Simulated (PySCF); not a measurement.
B(Cl)(OH)2(NH3) (BClH₅NO₂), SMILES N.OB(Cl)O (of its parts, which are bonded in the computed structure), neutral, multiplicity 1. Geometry: PBE0-D3(BJ)/def2-SVP. One conformer was computed; it need not be the lowest.

Method: PBE0-D3(BJ)/def2-SVP run with PySCF 2.14.0.

Harmonic wavenumbers (cm⁻¹): 118, 212, 259, 290, 328, 360, 377, 462, 553, 664, 828, 850, 964, 1080, 1154, 1286, 1320, 1592, 1607, 3488, 3621, 3636, 3940, 3940. Rotational constants (GHz): 4.655, 2.898, 2.779; symmetry number 1.

Question: Work out the zero-point energy and the ideal-gas rigid-rotor harmonic-oscillator thermochemistry at 298.15 K and 1 atm.

Answer: ZPE = ½ Σ hcν = ½ × 32928 cm⁻¹ = 196.95 kJ/mol. H − E(el) = 217.48 kJ/mol. Entropy in J/(mol K): translation 165.84, rotation 111.10, vibration 58.77, total 335.70. G − E(el) = 117.39 kJ/mol. Cp = 107.68 J/(mol K). Modes under 150 cm⁻¹ make the vibrational entropy uncertain.
